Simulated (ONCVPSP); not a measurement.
## Pseudopotential generation for Mn (Z = 25): ONCV, BLYP, scalar-relativistic.

manganese (Mn), optimised norm-conserving Vanderbilt (ONCV), made with ONCVPSP 4.0.1 (BLYP, scalar-relativistic). Core [Ne], reference 3s2 3p6 3d5 4s1.75 4p0.25. Waves: 3s+4s: rc 1.20 bohr, ncon 4, nbas 7, qcut 8.4 1/bohr, 2 projectors; 3p+4p: rc 1.75 bohr, ncon 5, nbas 9, qcut 8.7 1/bohr, 2 projectors; 3d: rc 1.35 bohr, ncon 4, nbas 8, qcut 13.6 1/bohr, 2 projectors, debl 3.3 Ha. Local part: polynomial inside 1.10 bohr (lpopt 5, dvloc0 0 Ha). Core correction: Teter function, fcfact 3.25, rcfact 1.3.

All-electron outer shells of the reference configuration (BLYP, scalar-relativistic, ld1.x):

| shell | level (eV) | outermost node (bohr) | outermost maximum (bohr) |
| --- | --- | --- | --- |
| 2s | -744.39 | 0.08 | 0.23 |
| 2p | -630.85 | – | 0.19 |
| 3s | -86.03 | 0.34 | 0.74 |
| 3p | -54.82 | 0.31 | 0.75 |
| 3d | -7.09 | – | 0.75 |
| 4s | -5.30 | 1.05 | 2.47 |
| 4p | -1.50 | 1.16 | 3.38 |

**Question.** Does the generator finish with these settings?

**Answer.** Yes, a potential is produced and its reference levels are reproduced.

**Question.** Estimate the cutoffs (Ha) at which the residual kinetic energy of the hardest occupied pseudo-wave falls to 1 and 0.1 mHa per electron.

**Answer.** 61 Ha and 70 Ha.

**Question.** What does a ghost test show?

**Answer.** No bound ghost flagged; no localised positive-energy state flagged.

**Question.** Which valence shell sets the plane-wave cutoff?

**Answer.** 3d: 61 Ha for 1 mHa per electron, against 31 Ha for 3s.

Its largest configuration-test error is -0.3 meV (3s2 3p6 3d5 4s1 4p0). 1 of 4 tests not solved or not reliable.

Timing: the ONCVPSP run behind this took 4.9 s on one thread (processor not recorded).
